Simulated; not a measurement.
Ta12+, 61 electrons, occupied as [Kr] 4d10 4f11 5s2 5p2 (not the ground configuration). Method: scalar-relativistic Kohn-Sham, PBEsol, spin-polarised, spherical densities, finite nucleus; open shells are filled with parallel spins first (spin-orbit coupling, left out, can overturn this in heavy ions); Fermi nuclear charge, rms radius 5.3507 fm; computed with a radial shooting solver on a logarithmic mesh with Libxc functionals.

Unscreened Slater integrals over Kohn-Sham orbitals (cm^-1). They are taken over the spin-up orbitals.

F0(5p,5p): 183950
F2(5p,5p): 100490
F0(5p,4f): 222120
F2(5p,4f): 75366
G2(5p,4f): 29440
G4(5p,4f): 25345
F0(5p,5s): 191770
G1(5p,5s): 130680
F0(5p,4d): 225620
F2(5p,4d): 71243
G1(5p,4d): 20388
G3(5p,4d): 20421
F0(4f,4f): 357510
F2(4f,4f): 178050
F4(4f,4f): 113460
F6(4f,4f): 82143
F0(4f,5s): 238610
G3(4f,5s): 34850
F0(4f,4d): 369320
F2(4f,4d): 182580
F4(4f,4d): 117920
G1(4f,4d): 210650
G3(4f,4d): 135580
G5(4f,4d): 96796
F0(5s,5s): 201180
F0(5s,4d): 242870
G2(5s,4d): 27265
F0(4d,4d): 385660
F2(4d,4d): 196460
F4(4d,4d): 131900

Derived for the open shells (J is the average intra-shell exchange parameter used in DFT+U). 4f: F4/F2 = 0.637, F6/F2 = 0.461, J = (286 F2 + 195 F4 + 250 F6)/6435 = 14540 cm^-1. 5p: J = F2/5 = 20100 cm^-1.

Time and hardware: the run behind this took 0.32 s of wall time on one thread (processor not recorded).
